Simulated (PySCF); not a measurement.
Method: TPSSh-D3(BJ)/def2-TZVP // TPSS-D3(BJ)/def2-SVP in PySCF. Gas-phase values, no solvent. One relaxed conformer stands for a flexible species; it need not be the lowest. 

Reference species: [Hf(CH3)4] (neutral, multiplicity 1).

The coordination number is 4. The HOMO–LUMO gap is 5.82 eV.

Changed species: [W(=O)2(CH3)2] (M = W, dioxo; the reference has M = Hf).

Question: What does the change do to the coordination number and HOMO–LUMO gap?

Answer: the coordination number stays essentially unchanged; the HOMO–LUMO gap decreases by 0.81 eV, to 5.01 eV.
